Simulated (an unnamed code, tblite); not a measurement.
Removing and adding an electron: In(NMe2Et)H3 (C4H14InN). The state is a singlet with charge 0. Geometry: r2SCAN-D4/def2-SVP. The unnamed code, gas phase; energy differences of separate SCF runs; the oxidised species was run as a doublet alone; the reduced species was run as a doublet alone.

```xyz
20

In    1.033    0.171   -2.017
N    -0.187    0.411    0.047
C    -0.075    1.827    0.420
C    -1.592    0.070   -0.204
C     0.405   -0.419    1.121
C     0.414   -1.911    0.843
H    -0.621    2.033    1.363
H    -0.487    2.456   -0.381
H     0.984    2.090    0.559
H    -1.676   -0.962   -0.567
H    -2.202    0.185    0.715
H    -1.993    0.738   -0.980
H     1.439   -0.062    1.254
H    -0.137   -0.208    2.068
H     0.963   -2.422    1.649
H     0.919   -2.140   -0.108
H    -0.598   -2.342    0.810
H     0.422    1.642   -2.727
H     0.373   -1.340   -2.579
H     2.617    0.182   -1.288
```

In the def2 sets In takes a core potential; there is no spin–orbit coupling. The xTB rows come from tblite. Correlated methods freeze 9 core orbitals; core or outer-core shells of In are correlated, in sets that lack core-valence functions. HOMO above LUMO, or a gap near zero within one spin, warns that the state may not be the lowest or that an electron is smeared out.

Task: Estimate orbital energies and vertical ionisation energies and electron affinities at: GFN1-xTB; GFN2-xTB; PBE-D4/def2-TZVP; PBE-D4/def2-TZVPD; PBE0-D4/def2-TZVP; PBE0-D4/def2-TZVPD; PBE-QIDH/def2-TZVP; PBE-QIDH/def2-TZVPD.

Result: 
| level | −HOMO (eV) | vertical IE (eV) | −LUMO (eV) | vertical EA (eV) | HOMO–LUMO gap (eV) | IE − EA (eV) | remarks |
| --- | --- | --- | --- | --- | --- | --- | --- |
| GFN1-xTB | 11.15 | 13.61 | 4.24 | – | 6.91 | – | – |
| GFN2-xTB | 10.62 | 13.21 | 4.53 | 1.38 | 6.09 | 11.83 | – |
| PBE-D4/def2-TZVP | 6.07 | 8.84 | 0.64 | – | 5.42 | – | gap within one spin near zero (+1 doublet) |
| PBE-D4/def2-TZVPD | 6.08 | – | 0.79 | -0.49 | 5.29 | – | HOMO above zero (-1 doublet) |
| PBE0-D4/def2-TZVP | 7.23 | 9.25 | -0.08 | – | 7.31 | – | – |
| PBE0-D4/def2-TZVPD | 7.24 | – | 0.12 | -0.66 | 7.12 | – | HOMO above zero (-1 doublet) |
| PBE-QIDH/def2-TZVP | – | 9.45 | – | – | – | – | – |
| PBE-QIDH/def2-TZVPD | – | – | – | -0.88 | – | – | – |

   A HOMO above zero means that the electron is unbound at that level or that self-interaction error raises the level; the energy of removing that electron tells which. Raw xTB energy differences between charge states are shifted by several eV; the methods need an empirical correction for them. A negative affinity means that the extra electron isn't bound; its size then hangs on the basis.

Timing: PBE-D4/def2-TZVP single point in the unnamed code (2 runs), 6.5 to 9.5 s each on one NVIDIA H100 GPU, with 2 threads; PBE0-D4/def2-TZVPD single point in the unnamed code (2 runs), 10 to 11 s each on one NVIDIA H100 GPU, with 2 threads; PBE-D4/def2-TZVPD single point in the unnamed code (2 runs), 10 to 12 s each on one NVIDIA H100 GPU, with 2 threads; PBE0-D4/def2-TZVP single point in the unnamed code (2 runs), 11 to 14 s each on one NVIDIA H100 GPU, with 2 threads. The hosts and some GPUs were shared with other jobs. The unnamed code was a development build.
